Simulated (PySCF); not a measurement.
Predicted microwave data (PBE0/def2-SVPD in PySCF (dipole) on a GFN2-xTB geometry, gas phase) for one isomer of C7H7NS:

```
Rotational constants : A = 3074, B = 971.9, C = 749.3 MHz
Dipole components    : |μa| = 1.07 D, |μb| = 0.22 D, |μc| = 0.58 D
Inertial defect      : -9.93 u·Å²
κ                    : -0.81
```

**Question.** Which candidate fits, each taken in the one conformer that was computed?
A. `[N:1]#[C:2][CH2:3][CH2:4][C:5]#[C:6][CH2:7][CH:8]=[S:9]` with C2–C3–C4–C5 180°, C6–C7–C8–S9 -132°
B. `[CH3:1][C:2](=[S:3])[c:4]1[cH:5][cH:6][cH:7][n:8][cH:9]1` with C1–C2–C4–C5 -164°
C. `[CH2:1]=[N:2][c:3]1[cH:4][cH:5][cH:6][c:7]([SH:8])[cH:9]1` with C1–N2–C3–C4 48°, C6–C7–S8–H 178°

**Answer.** B. It is CC(=S)c1cccnc1, an asymmetric top, point group C1. The candidates at the same level (rigid rotor, commonest isotopes):

| SMILES | A (MHz) | B (MHz) | C (MHz) | μa (D) | μb (D) | μc (D) | Δ (u·Å²) | point group | rotor |
| --- | --- | --- | --- | --- | --- | --- | --- | --- | --- |
| CC(=S)c1cccnc1 | 3074 | 971.9 | 749.3 | 1.07 | 0.22 | 0.58 | -9.93 | C1 | asymmetric top |
| C=Nc1cccc(S)c1 | 3039 | 870.8 | 685.9 | 1.74 | 0.43 | 0.95 | -9.81 | C1 | asymmetric top |
| N#CCCC#CCC=S | 4593 | 369.9 | 350.6 | 2.23 | 2.04 | 0.26 | -35.12 | C1 | near-prolate asymmetric top |

`N#CCCC#CCC=S` has B 62 % too low; `C=Nc1cccc(S)c1` has B 10 % too low. No structure here is proved a minimum.

Time and hardware: 3 timed runs behind this (TDDFT PBE0/def2-SVPD; inputs of 16 atoms) took 41 s to 1.9 min of wall time each, on one thread of Arm Neoverse N1 (where recorded). Some hosts were shared, so the times are rough.
